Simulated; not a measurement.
Reactions of C2H5GeSb (`C#[C][GeH2][SbH2]`).

Calculated with an electronic-structure code (gas phase, PBE0-D4/def2-TZVP geometries, no zero-point term in ΔE). CCSD(T)/CBS is the MP2 limit (def2-TZVPP, def2-QZVPP) plus CCSD(T) − MP2 in def2-TZVPP, frozen cores. This one scheme is used for every species. Elements past krypton have def2 core potentials. For Ge, Sb outer-core shells are correlated without core-valence functions, which leaves a few kJ/mol of doubt a bond. Scalar relativity is left out up to krypton. Each species was taken in one conformer, which may not be the lowest.

| reaction | MP2/CBS(def2) (eV) | HF/CBS(def2) (eV) |
| --- | --- | --- |
| `C#[C][GeH2][SbH2]` + `C#CC=S` → `C#[C][GeH2][C]#C` + `S=[CH][SbH2]` | 0.52 | 0.44 |
| `C#[C][GeH2][SbH2]` + H₂ → `C#[C][GeH3]` + `[SbH3]` | 0.50 | 0.04 |
| `C#[C][GeH2][SbH2]` + `C#COC[SiH3]` → `[SiH3]C[O][SbH2]` + `C#[C][GeH2][C]#C` | -0.49 | -0.44 |
| `C#[C][GeH2][SbH2]` + `C#CO` → `C#C[O][SbH2]` + `C#[C][GeH3]` | 0.40 | 0.21 |
| `C#[C][GeH2][SbH2]` + H–F → `C#[C][GeH2][F]` + `[SbH3]` | 0.13 | -0.39 |
| `C#[C][GeH2][SbH2]` + `CCN` → `CC[NH][SbH2]` + `C#[C][GeH3]` | 0.72 | 0.69 |
| `C#[C][GeH2][SbH2]` + H₂ → `[GeH3][SbH2]` + `C#C` | 0.11 | -0.21 |
| `C#[C][GeH2][SbH2]` + `C=N` → `C=[N][SbH2]` + `C#[C][GeH3]` | 0.78 | 0.71 |
| `C#[C][GeH2][SbH2]` + H–F → `C#CF` + `[GeH3][SbH2]` | 1.89 | 1.50 |
| `C#[C][GeH2][SbH2]` + `OCS` → `S[CH2][SbH2]` + `C#[C][GeH2][OH]` | -0.41 | -0.34 |

Question: Give the CCSD(T)/CBS values in the same order. (Best estimate.)

Answer: Computed: 0.49, 0.37, -0.47, 0.37, 0.04, 0.70, 0.01, 0.76, 1.74, -0.35 eV.

Largest T1 diagnostic: 0.017, for `S=[CH][SbH2]`.

Wall-clock times of runs on species here (2 to 12 atoms): PBE0-D4/def2-TZVPP single point (23 runs), 0.05 to 6.5 s each; MP2/def2-QZVPP single point (16 runs), 7.5 to 28 s each; PBE0-D4/def2-TZVP relaxation (23 runs), 0.15 s to 2.2 min each; PBE0-D4/def2-TZVP vibrational analysis (22 runs), 0.15 s to 2.4 min each. They ran on 2 to 4 threads of various AMD EPYC, Arm Neoverse and Intel Xeon processors (where recorded). Some hosts were shared, so the times are rough. The program was a development build.
